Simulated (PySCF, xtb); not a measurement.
C2H4OSe, SMILES C1OC[Se]1.

Harmonic wavenumbers (cm⁻¹) from GFN2-xTB in xtb at its own minimum, in rising order: 145, 410, 566, 700, 774, 846, 997, 1058, 1102, 1136, 1174, 1176, 1432, 1435, 2876, 2880, 2952, 2956.

What does PBE-D3(BJ)/def2-SVP (PySCF 2.14.0) give at its own minimum? (Estimate from the structure and the level; the computed values follow.)

37, 423, 572, 740, 797, 828, 970, 1080, 1090, 1142, 1211, 1248, 1436, 1468, 2944, 2954, 3009, 3010. Paired by order, the mean absolute difference is 38 cm⁻¹ and the zero-point energies are 35.2 and 35.7 kcal/mol.
